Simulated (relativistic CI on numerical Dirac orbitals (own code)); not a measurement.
Electric-dipole transitions in Cn50+

Calculated at this level of theory: Dirac-Coulomb-Breit CI, orbitals from a KLI potential per configuration, model QED (radiative potential, 1s self-energy scaled to tabulated hydrogen-like ionisation energies up to Z = 110 and extrapolated), unscaled Slater integrals (own radial code, finite nucleus).

Configurations in the expansion (outside the closed core [Kr]): 4d¹⁰4f¹⁴5s², 4d¹⁰4f¹⁴5s5p, 4d¹⁰4f¹⁴5s5d, 4d¹⁰4f¹⁴5s5f, 4d¹⁰4f¹⁴5s5g, 4d¹⁰4f¹⁴5p5d, 4d¹⁰4f¹³5s²5p, 4d¹⁰4f¹⁴5s6s, 4d¹⁰4f¹³5s²5d, 4d¹⁰4f¹⁴5p5g, 4d¹⁰4f¹⁴5d5f, 4d¹⁰4f¹⁴5s6p, 4d¹⁰4f¹³5s²5f, 4d⁹4f¹⁴5s²5p, 4d¹⁰4f¹⁴5s6d, 4d¹⁰4f¹³5s²6s, 4d¹⁰4f¹⁴5p², 4d¹⁰4f¹³5p³, 4d¹⁰4f¹⁴5d², 4d¹⁰4f¹³5p5d², 4d¹⁰4f¹⁴5f², 4d¹⁰4f¹³5p5f², 4d¹⁰4f¹⁴5p5f, 4d¹⁰4f¹³5p²5f, 4d¹⁰4f¹⁴5g², 4d¹⁰4f¹³5p5g², 4d¹⁰4f¹⁴5d5g, 4d¹⁰4f¹³5p5d5g. Double excitations out of closed p, d and f shells are left out; levels of such configurations are missing from the list, as are those of other unlisted configurations, and high levels can miss mixing partners. These lack a partner that the ground configuration has and come out too high: 4d¹⁰4f¹³5s²5d, 4d⁹4f¹⁴5s²5p, 4d¹⁰4f¹³5s²6s, 4d¹⁰4f¹³5s²5f.

| λ vac (Å) | Lower | Upper | A (s⁻¹) | log gf | S velocity/length |
| --- | --- | --- | --- | --- | --- |
| 23.274 | 4d¹⁰4f¹³5s²5p ³D3 [7] | 4d⁹4f¹⁴5s²5p ³P°2 [70] | 7.12e+12 | 0.46 | 0.87 |
| 23.312 | 4d¹⁰4f¹³5s²5p ³G4 [8] | 4d⁹4f¹⁴5s²5p ³F°3 [69] | 5.39e+12 | 0.49 | 0.90 |
| 27.006 | 4d¹⁰4f¹³5s²5p ³G4 [8] | 4d¹⁰4f¹³5s²5d ³G°4 [43] | 3.51e+12 | 0.54 | 1.00 |
| 27.083 | 4d¹⁰4f¹³5s²5p ³D3 [7] | 4d¹⁰4f¹³5s²5d ³F°3 [41] | 4.31e+12 | 0.52 | 0.99 |
| 27.182 | 4d¹⁰4f¹³5s²5p ³G3 [11] | 4d¹⁰4f¹³5s²5d ³H°4 [49] | 6.00e+12 | 0.78 | 0.98 |
| 27.207 | 4d¹⁰4f¹³5s²5p ³G4 [8] | 4d¹⁰4f¹³5s²5d ³H°5 [40] | 6.01e+12 | 0.87 | 0.99 |
| 27.448 | 4d¹⁰4f¹⁴5p² ¹D2 [10] | 4d¹⁰4f¹⁴5p5d ³F°3 [46] | 4.55e+12 | 0.56 | 1.14 |
| 27.499 | 4d¹⁰4f¹⁴5p² ³P0 [4] | 4d¹⁰4f¹⁴5p5d ³D°1 [18] | 7.56e+12 | 0.41 | 1.14 |
| 27.556 | 4d¹⁰4f¹⁴5s5p ³P°1 [3] | 4d¹⁰4f¹⁴5s5d ³D2 [14] | 6.78e+12 | 0.59 | 1.00 |
| 27.764 | 4d¹⁰4f¹⁴5p5d ³F°3 [20] | 4d¹⁰4f¹⁴5d² ¹G4 [96] | 5.01e+12 | 0.72 | 0.92 |
| 31.194 | 4d¹⁰4f¹⁴5s5p ³P°2 [5] | 4d¹⁰4f¹⁴5p² ³P2 [25] | 3.70e+12 | 0.43 | 1.02 |
| 31.456 | 4d¹⁰4f¹⁴5s² ¹S0 [1] | 4d¹⁰4f¹⁴5s5p ¹P°1 [6] | 5.20e+12 | 0.36 | 0.98 |
| 31.579 | 4d¹⁰4f¹⁴5s5d ³D2 [14] | 4d¹⁰4f¹⁴5p5d ³F°3 [46] | 4.98e+12 | 0.72 | 1.14 |
| 31.723 | 4d¹⁰4f¹⁴5s5p ³P°1 [3] | 4d¹⁰4f¹⁴5p² ¹D2 [10] | 2.59e+12 | 0.29 | 1.03 |
| 32.218 | 4d¹⁰4f¹⁴5s5d ³D3 [15] | 4d¹⁰4f¹⁴5p5d ³F°4 [53] | 3.76e+12 | 0.72 | 1.15 |
| 32.317 | 4d¹⁰4f¹⁴5s5p ¹P°1 [6] | 4d¹⁰4f¹⁴5p² ³P2 [25] | 3.89e+12 | 0.48 | 1.01 |
| 54.837 | 4d¹⁰4f¹⁴5p² ³P2 [25] | 4d¹⁰4f¹⁴5p5d ³D°3 [63] | 1.88e+12 | 0.77 | 1.20 |
| 55.327 | 4d¹⁰4f¹³5s²5p ³G5 [21] | 4d¹⁰4f¹³5s²5d ³H°6 [54] | 1.11e+12 | 0.82 | 0.95 |
| 55.690 | 4d¹⁰4f¹⁴5s5d ³D3 [15] | 4d¹⁰4f¹⁴5s5f ³F°4 [33] | 1.10e+12 | 0.66 | 0.99 |
| 55.716 | 4d¹⁰4f¹⁴5s5p ³P°2 [5] | 4d¹⁰4f¹⁴5s5d ³D3 [15] | 1.07e+12 | 0.54 | 1.01 |

Terms are leading LS components. Brackets give the number of a level in order of energy, since labels repeat. The list gives strong lines, with weight on those to low levels, among the lowest 400 of 4541 levels, so that lines to higher ones, which can be the strongest, are missing. Levels whose partners in the same complex of configurations lie outside the list can be far off, and so can their lines. Rates are taken at the computed energies, electric ones in the length gauge. A velocity-to-length ratio far from 1 marks an uncertain rate.

At this charge energies of transitions that change n are usually good to better than 1 %, and those within a shell (Δn = 0) to a few per cent.

LS names give the leading component of a level, which can be under half, so a name can repeat, a term be missing and a line seem to break the LS rules.

The run behind this took 12 s (wall time) on one thread of Intel Xeon Platinum 8259CL (Skylake/Cascade Lake). The host was shared, so the time is rough.
